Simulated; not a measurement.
A set of 12 reactions (redistribution), with CCSD(T)/CBS values in kJ/mol:

```
                                                                                                 reaction      ΔE
                  `C[SiH2]N[SiH](O)O` + `C=C[SiH](O)[SiH2]O` → `C=C[SiH](O)[SiH](O)O` + `C[SiH2]N[SiH2]O`     4.9
                              `[OH][Hf]([OH])([F])[F]` + `BN(C)CC` → `CC[N](C)[Hf]([OH])([OH])[F]` + `BF`   130.3
                            `CN([SiH2]O)[SiH2]Cl` + `C=CCN[SiH3]` → `C=CCN[SiH2]Cl` + `CN([SiH3])[SiH2]O`    -8.4
                                                `CC[Si]Cl` + `C[SiH](Cl)CN` → `CC[Si]C` + `NC[SiH](Cl)Cl`    49.4
`[NH2][Ga]([NH2])[OH]` + `[NH2][Hf]([F])([Cl])[Cl]` → `[NH2][Ga]([NH2])[NH2]` + `[OH][Hf]([F])([Cl])[Cl]`   -43.2
                                        `C[CH2][MgH]` + `C[Si](O)(O)Br` → `C[CH2][Mg][Br]` + `C[SiH](O)O`  -109.0
                 `C[BH][Ga]([NH2])[OH]` + `N[SiH2][SiH2]Cl` → `[NH2][Ga]([NH2])[OH]` + `CB[SiH2][SiH2]Cl`     5.4
                                `[Cl][SnH2][GeH3]` + `Br[SiH]1CO1` → `[GeH3][SiH]1CO1` + `[Cl][SnH2][Br]`    25.8
              `[NH2][Al]([NH2])[Br]` + `[OH][Sc]([F])[Cl]` → `[NH2][Al]([Cl])[Br]` + `[NH2][Sc]([OH])[F]`    40.6
                                          `CC[SiH2]S` + `C#CC(=O)[SiH3]` → `C#C[SiH2]CC` + `O=C([SiH3])S`    -0.1
                                                `OB(F)[SiH2]S` + `CO[SiH3]` → `CO[SiH2]S` + `OB(F)[SiH3]`    -6.7
                                `[BH2][GeH]([CH3])[OH]` + `OBC(F)Cl` → `BC(Cl)BO` + `[CH3][GeH]([OH])[F]`  -211.5
```

Computed with an electronic-structure code on PBE0-D4/def2-TZVP structures; ΔE is electronic, products minus reactants. CBS: MP2 limit from def2 TZ/QZ plus the TZ coupled-cluster correction, frozen cores. This one scheme is used for every species. DFT in def2-TZVPP. B3LYP here is the variant with VWN-RPA as its local correlation; programs differ in this. def2 core potentials past Kr. For Br, Ga, Ge, Hf, Mg, Sc, Sn outer-core shells are correlated without core-valence functions, which leaves a few kJ/mol of doubt a bond. Scalar relativity is left out up to krypton. One conformer a species, not always the lowest.

(1) Give the mean, mean absolute and largest difference (level minus CCSD(T)/CBS, kJ/mol) for: PBE-D4, PBE0-D4, ωB97M-V, B2PLYP, PBE, r2SCAN, PBE0, B3LYP, CCSD(T)/def2-TZVPP, HF/def2-QZVPP, MP2/def2-QZVPP, HF/CBS(def2), MP2/CBS(def2), CCSD/CBS(def2). (Best estimate.)

The largest T1 diagnostic in the set is 0.017, for `O=C([SiH3])S` (customary mark 0.02).

CCSD(T)/CBS is a level of theory with its own doubt, and the functionals carry their triple-zeta basis error, so these figures describe this set and don't rank the functionals.

Answers

(1) Computed: 
```tsv
level	mean	mean absolute	largest
PBE-D4	1.5	4.8	13.5
PBE0-D4	1.7	2.7	8.4
ωB97M-V	2.1	2.5	7.5
B2PLYP	0.6	1.9	3.3
PBE	1.6	4.7	12.0
r2SCAN	0.8	2.5	8.8
PBE0	1.9	3.0	9.5
B3LYP	1.9	3.5	8.1
CCSD(T)/def2-TZVPP	0.1	1.9	-6.3
HF/def2-QZVPP	1.8	5.9	16.9
MP2/def2-QZVPP	-1.0	2.5	-14.1
HF/CBS(def2)	1.7	5.9	17.1
MP2/CBS(def2)	-1.0	2.4	-14.2
CCSD/CBS(def2)	0.6	1.2	3.1
```

Wall-clock times of runs on species here (4 to 18 atoms): PBE-D4/def2-TZVPP single point (47 runs), 0.4 to 23 s each on 2 to 4 threads, plus one NVIDIA H100 GPU for 8 of the runs; B97M-V/def2-TZVPP single point (32 runs), 1.1 to 23 s each on 2 to 4 threads, plus one NVIDIA H100 GPU for one of the runs; CCSD(T)/def2-QZVPP single point (5 runs), 4.8 to 14 s each on 2 threads, plus one NVIDIA H100 GPU for 4 of the runs; MP2/def2-QZVPP single point (42 runs), 4.4 to 73 s each on 2 to 4 threads, plus one NVIDIA H100 GPU for 10 of the runs; PBE0-D4/def2-TZVP relaxation (47 runs), 1.9 s to 2 min each on 2 to 4 threads, plus one NVIDIA H100 GPU for 11 of the runs; PBE0-D4/def2-TZVP vibrational analysis (31 runs), 2.1 s to 17 min each on 2 to 4 threads, plus one NVIDIA H100 GPU for 3 of the runs. They ran on various AMD EPYC, Arm Neoverse and Intel Xeon processors (where recorded). Some hosts and some GPUs were shared, so the times are rough. The program was a development build.
